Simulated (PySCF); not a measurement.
Al(Me)(OSiH3)2 (CH9AlO2Si2), SMILES [Al]([O][SiH3])([CH3])[O][SiH3]. Atoms are numbered in the order given.

```xyz
15

Al     0.3675     0.6016     0.5570
C      1.1535     1.9110     1.7505
H      1.8558     1.4551     2.4652
H      0.3715     2.4378     2.3231
H      1.6983     2.6810     1.1782
O     -0.7905     1.0708    -0.5951
Si    -1.9101     1.2092    -1.7968
H     -3.2395     1.5714    -1.2226
H     -2.0519    -0.0759    -2.5450
H     -1.5002     2.2731    -2.7602
O      0.8073    -1.0383     0.6219
Si     1.0325    -2.6635     0.4647
H     -0.2794    -3.3737     0.3953
H      1.7933    -3.1918     1.6351
H      1.8039    -2.9649    -0.7777
```

Geometry: B3LYP-D3(BJ)/def2-SVP. The isomer is the one that the SMILES or the coordinates give; other isomers of the formula were not compared. The values are those of a single conformer.

These are CAM-B3LYP/def2-TZVP in PySCF values and carry that method's errors.

ESP charges are fitted to the potential on shells at 1.4 to 2.0 van der Waals radii. Atomic charges (e):

```json
[
 {"atom": "Al1", "ESP fit": "1.22", "Löwdin": "0.02", "IAO": "1.29", "meta-Löwdin": "1.16"},
 {"atom": "C2", "ESP fit": "-0.97", "Löwdin": "-0.48", "IAO": "-0.82", "meta-Löwdin": "-0.65"},
 {"atom": "H3", "ESP fit": "0.21", "Löwdin": "0.14", "IAO": "0.16", "meta-Löwdin": "0.13"},
 {"atom": "H4", "ESP fit": "0.21", "Löwdin": "0.14", "IAO": "0.16", "meta-Löwdin": "0.13"},
 {"atom": "H5", "ESP fit": "0.21", "Löwdin": "0.14", "IAO": "0.16", "meta-Löwdin": "0.13"},
 {"atom": "O6", "ESP fit": "-0.56", "Löwdin": "0.01", "IAO": "-0.91", "meta-Löwdin": "-0.85"},
 {"atom": "Si7", "ESP fit": "0.36", "Löwdin": "0.16", "IAO": "0.92", "meta-Löwdin": "0.78"},
 {"atom": "H8", "ESP fit": "-0.08", "Löwdin": "-0.05", "IAO": "-0.16", "meta-Löwdin": "-0.13"},
 {"atom": "H9", "ESP fit": "-0.08", "Löwdin": "-0.05", "IAO": "-0.16", "meta-Löwdin": "-0.13"},
 {"atom": "H10", "ESP fit": "-0.08", "Löwdin": "-0.05", "IAO": "-0.16", "meta-Löwdin": "-0.12"},
 {"atom": "O11", "ESP fit": "-0.57", "Löwdin": "0.01", "IAO": "-0.91", "meta-Löwdin": "-0.85"},
 {"atom": "Si12", "ESP fit": "0.37", "Löwdin": "0.16", "IAO": "0.92", "meta-Löwdin": "0.78"},
 {"atom": "H13", "ESP fit": "-0.08", "Löwdin": "-0.05", "IAO": "-0.16", "meta-Löwdin": "-0.13"},
 {"atom": "H14", "ESP fit": "-0.08", "Löwdin": "-0.05", "IAO": "-0.16", "meta-Löwdin": "-0.12"},
 {"atom": "H15", "ESP fit": "-0.08", "Löwdin": "-0.05", "IAO": "-0.16", "meta-Löwdin": "-0.13"}
]
```
